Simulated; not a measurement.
The titanium ion Ti3+, configuration [Ar] 3d1 (the NIST ground configuration).

All-electron calculation, non-relativistic Kohn-Sham, exchange-only PBE, spin-polarised, spherical densities, point nucleus; open shells are filled with parallel spins first. Program: a radial shooting solver on a logarithmic mesh with Libxc functionals.

Energy parts (eV):
total: -23035.120
kinetic: 23035.120
electron-nucleus: -53976.958
Hartree: 8995.612
exchange: -1088.895

Orbitals (lengths in bohr, moments of r in powers of bohr; r(max) is where P^2 peaks):
orbital  occ.  eigenvalue (eV)   r(max)      <r^4>
1s up       1        -4869.718  0.04613  0.0001118
1s down     1        -4869.726  0.04613  0.0001118
2s up       1        -563.7597   0.2714    0.02835
2s down     1        -563.3628   0.2713    0.02827
2p up       3        -476.3012   0.2205    0.02243
2p down     3        -475.9984   0.2204    0.02234
3s up       1         -93.4133   0.8704      2.110
3s down     1         -92.1538   0.8704      2.121
3p up       3         -70.1142   0.8947      2.948
3p down     3         -68.8758   0.8948      2.978
3d up       1         -34.3039   0.9210      8.478
3d down     0         -33.1349   0.9230      8.769
4s up       0         -26.3885    2.417      89.75
4s down     0         -25.5873    2.412      89.86
4p up       0         -21.0327    2.714      146.1

The highest occupied level is 3d up at -34.304 eV. Virial ratio -V/T = 2.00000.

Timing: the calculation behind this took 0.17 s on one thread (processor not recorded).
